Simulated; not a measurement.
Species: [3]rhombene `c1cc2cc3ccc4cc5cccc6cc7ccc8cc(c1)c2c1c3c4c(c56)c7c81`, charge 0, gas phase. Level: CAM-B3LYP-D3(BJ)/def2-SVP // PBE-D3(BJ)/def2-SVP.  1 Ha = 627.51 kcal/mol.

| state | geometry | total energy (Ha) | <S²> |
|---|---|---|---|
| restricted singlet | restricted singlet | -1150.32531 | 0.00 |
| broken-symmetry singlet | restricted singlet | -1150.32687 | 0.51 |
| triplet | triplet | -1150.29706 | 2.14 |

Task: How much does spin polarisation lower the singlet? Give singlet minus triplet from the broken-symmetry energy, then after Yamaguchi's approximate spin projection, and say which state lies lower.

Result: Restricted minus broken-symmetry singlet: 1.0 kcal/mol. Broken-symmetry singlet minus triplet: -18.71 kcal/mol. The projection scales this by <S²>T / (<S²>T − <S²>BS) = 2.14 / 1.63 = 1.31, which gives -24.5 kcal/mol, so the singlet lies lower at this level. The projection assumes that the triplet alone contaminates the singlet, and the two geometries differ; the broken-symmetry state wasn't relaxed, which puts the singlet too high.
